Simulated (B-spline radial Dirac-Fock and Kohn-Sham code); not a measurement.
Method: Dirac-Fock energy differences between relaxed states, corrected for Breit and QED terms. Computed with a B-spline atomic structure program. Free neutral atoms.

Task: Order these X-ray lines by photon energy, lowest first.
A. At Kβ1
B. Bk Kα2
C. Tl Kβ2''
D. Lu Kβ2''
E. Po Kα2
F. Fr Kβ2'

Result: D (62891.6 eV), E (76856.6 eV), C (84797.3 eV), A (92303.1 eV), F (100282.9 eV), B (107179.0 eV).
